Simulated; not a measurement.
Isoelectronic series with 46 electrons, all held in the configuration [Kr] 4d10, which need not be the ground one along the series. Method: Dirac Kohn-Sham, PBEsol, spin-unpolarised, spherical densities, finite nucleus; Fermi nuclear charge, rms radius of each element as measured or else 0.836 A^(1/3) + 0.57 fm; computed with a radial shooting solver on a logarithmic mesh with Libxc functionals. Total energies (hartree) and mean radii <r> (bohr):

ion    E (hartree)   4d5/2   4d3/2
Po38+  -21402.3202  0.3686  0.3611
Fr41+  -23295.1266  0.3493  0.3418
Th44+  -25292.6559  0.3320  0.3244
Np47+  -27400.7157  0.3163  0.3086
Cm50+  -29624.3571  0.3021  0.2942
Es53+  -31971.2530  0.2890  0.2810
No56+  -34449.1683  0.2771  0.2689
Db59+  -37067.3923  0.2660  0.2577
Hs62+  -39838.1262  0.2558  0.2473
Rg65+  -42771.7287  0.2464  0.2377
Fl68+  -45885.8779  0.2376  0.2287
Ts71+  -49199.5662  0.2293  0.2203

Time and hardware: 12 timed runs behind this needed 0.14 to 5.7 s of wall time each (median 0.15 s), on one thread of Intel Xeon Platinum 8259CL. The hosts were shared with other jobs, which can slow a run.
